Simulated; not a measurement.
Reactions of CH5OSb, SMILES `[CH3][SbH][OH]`.

Computed with an electronic-structure code on PBE0-D4/def2-TZVP structures; ΔE is electronic, products minus reactants. CBS: MP2 limit from def2 TZ/QZ plus the TZ coupled-cluster correction, frozen cores. This one scheme is used for every species. DFT in def2-TZVPP. Triplets are unrestricted, without spin–orbit coupling. def2 core potentials past Kr. For Br, Sb outer-core shells are correlated without core-valence functions, which leaves a few kJ/mol of doubt a bond. Scalar relativity is left out up to krypton. Each species was taken in one conformer, which may not be the lowest.

```csv
reaction,PBE0-D4 (eV),CCSD/CBS(def2) (eV),HF/CBS(def2) (eV),PBE-D4 (eV)
`[CH3][SbH][OH]` + `N[SiH3]` → `[OH][SbH][NH][SiH3]` + CH₄,-0.40,-0.41,-0.40,-0.43
`[CH3][SbH][OH]` → `[CH2]` (triplet) + `[OH][SbH2]`,4.78,4.75,3.25,4.88
`[CH3][SbH][OH]` + CH₃SH → `C[S][SbH][CH3]` + H₂O,-0.54,-0.48,-0.32,-0.50
`[CH3][SbH][OH]` + HBr → `[OH][SbH][Br]` + CH₄,-1.28,-1.22,-1.35,-1.30
`[CH3][SbH][OH]` + `OC#C[SiH3]` → `COC#C[SiH3]` + `[OH][SbH2]`,0.71,0.77,0.55,0.70
`[CH3][SbH][OH]` + SiH₄ → `[CH3][SbH][SiH3]` + H₂O,-0.40,-0.29,-0.10,-0.34
`[CH3][SbH][OH]` + `CCO` → `CC[O][SbH][CH3]` + H₂O,-0.03,-0.06,0.07,-0.03
`[CH3][SbH][OH]` + H₂O → `[OH][SbH][OH]` + CH₄,-0.44,-0.44,-0.54,-0.52
`[CH3][SbH][OH]` + H₂ → `[CH3][SbH2]` + H₂O,-0.22,-0.18,-0.29,-0.12
`[CH3][SbH][OH]` + `CC` → `C[CH2][SbH][OH]` + CH₄,0.00,0.00,0.08,-0.01
```

**Question.** Give the CCSD(T)/CBS values in the same order. (Estimate.)

**Answer.** Computed: -0.43, 4.88, -0.50, -1.22, 0.78, -0.30, -0.08, -0.45, -0.13, -0.02 eV.

Largest T1 diagnostic: 0.015, for `[OH][SbH][OH]`.

Wall times of runs on species here (2 to 14 atoms): PBE-D4/def2-TZVPP single point (22 runs), 0.1 to 6 s each on 2 to 4 threads, plus one NVIDIA H100 GPU for one of the runs; PBE0-D4/def2-TZVP vibrational analysis (18 runs), 0.15 s to 2.4 min each on 2 to 4 threads. They ran on various AMD EPYC, Arm Neoverse and Intel Xeon processors (where recorded). Some hosts and some GPUs were shared, so the times are rough. The program was a development build.
